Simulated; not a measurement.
All-electron atom: Fr+ in [Rn] (the NIST ground configuration).

Calculated with a radial shooting solver on a logarithmic mesh with Libxc functionals: scalar-relativistic Kohn-Sham, exchange-only PBE, spin-polarised, spherical densities, finite nucleus; Fermi nuclear charge, rms radius 5.6951 fm.

Energy parts (eV):
part                   energy
total              -659683.55
kinetic             758971.68
electron-nucleus  -1656287.36
Hartree             249121.87
exchange            -11489.74

Orbitals (lengths in bohr, moments of r in powers of bohr; <r^-3> diverges for s and p1/2):
orbital  occ.  eigenvalue (eV)      <r^2>   <1/r>  <r^-3>       <r^4>
1s          2        -101314.6  0.0003057   111.3       -   2.625e-07
2s          2        -18539.95   0.004600   26.21       -  0.00003690
2p          6        -15680.66   0.004005   22.50   37590  0.00003194
3s          2        -4576.310    0.02949   9.697       -    0.001310
3p          6        -3770.037    0.03102   8.639    8921    0.001506
3d         10        -3007.956    0.02575   8.065    1039    0.001158
4s          2        -1109.896     0.1384   4.207       -     0.02747
4p          6        -845.8734     0.1598   3.747    2270     0.03739
4d         10        -559.2466     0.1765   3.380   237.7     0.04838
4f         14        -248.0845     0.1864   3.019   51.09     0.06426
5s          2        -225.5297     0.6290   1.841       -      0.5597
5p          6        -147.5384     0.8073   1.588   485.0      0.9441
5d         10         -61.6501      1.223   1.271   38.25       2.350
6s          2         -32.5686      3.486  0.7372       -       17.94
6p          6         -16.3540      5.790  0.5662   60.45       52.66

The highest occupied level is 6p at -16.354 eV. For comparison, the ionisation energy in NIST's Atomic Spectra Database is 22 eV (semi-empirical). In exact Kohn-Sham theory the highest level is minus the ionisation energy, but local and semilocal functionals leave it too shallow, through self-interaction and a potential that decays too fast; potentials with the right tail come closer.

Beside tabulated values, note that scalar-relativistic runs lack spin-orbit coupling.

Timing: the run behind this took 0.32 s of wall time on one thread (processor not recorded).
